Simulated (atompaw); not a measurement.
**Scattering properties, PAW (atompaw) potential for thallium (Tl)**

atompaw 4.2.0.5 input, output lines left out:

```
Tl 81
GGA-PBESOL scalarrelativistic loggrid 2001 logderivrange -3 5 201
6 6 5 4 0 0
6 0 1.5
6 1 1.5
0 0 0
c
c
c
c
c
v
c
c
c
c
v
c
c
v
c
2
3.04 2.28 2.04 1.70
y
0.35
n
y
0.35
n
y
3.1
n
custom polynom gramschmidtortho sinc
3 0 troulliermartins
3.04
2.92
3.04
3.04
0.70
3.04
```

The phase is arctan(r·u′/u) with u = r·R(r), unwrapped; energies in Ry, scanned from -3 to 5 Ry. A pole is an energy at which the radial function vanishes at the test radius. The pseudo phase is shifted by a multiple of π to meet the all-electron one at the reference energy, and phase errors are pseudo minus all-electron; the curves can meet again beyond the range given. Levels narrower than the energy grid can be missing from the lists of poles.

For each channel, where are the poles, and over which energies does the pseudopotential scatter like the atom?

```tsv
channel	radius (bohr)	reference energy (Ry)	poles, all-electron	poles, pseudo	unbroken range about the reference energy with phases within 0.05 rad	phase error 1 Ry above the reference energy (rad)
s	3.05	-0.75	-0.07	-0.07	the whole range	-0.000
p	3.05	-0.21	1.22	-1.54, 1.22	above -1.5	+0.000
d	3.05	-1.21	-1.13, 3.36	-1.14, 3.33, 3.79	below 0.2	-0.024
```

Note: ghost states, extra bound levels that the all-electron valence spectrum of the same l lacks: s at -545.0 eV, p at -20.9 eV. A true bound ghost makes a file unfit for plane-wave use.

Phases in the s channel:

```
E (Ry)  all-electron  pseudo
 -3.00         1.342   1.342
 -2.76         1.326   1.326
 -2.52         1.306   1.306
 -2.28         1.280   1.280
 -2.04         1.243   1.243
 -1.80         1.188   1.188
 -1.56         1.096   1.096
 -1.32         0.904   0.904
 -1.08         0.355   0.355
 -0.84        -0.762  -0.762
 -0.60        -1.274  -1.274
 -0.36        -1.460  -1.460
 -0.12        -1.556  -1.556
  0.12        -1.617  -1.617
  0.36        -1.665  -1.665
  0.60        -1.707  -1.707
  0.84        -1.748  -1.748
  1.08        -1.793  -1.794
  1.32        -1.848  -1.848
  1.56        -1.920  -1.920
  1.80        -2.025  -2.027
  2.04        -2.200  -2.206
  2.28        -2.530  -2.546
  2.52        -3.132  -3.168
  2.76        -3.765  -3.800
  3.00        -4.127  -4.151
  3.24        -4.315  -4.332
  3.48        -4.424  -4.438
  3.72        -4.494  -4.506
  3.96        -4.544  -4.555
  4.20        -4.581  -4.592
  4.44        -4.610  -4.621
  4.68        -4.634  -4.646
  4.92        -4.654  -4.666
```

Time and hardware: the atompaw run behind this took 24 s on one thread (processor not recorded).
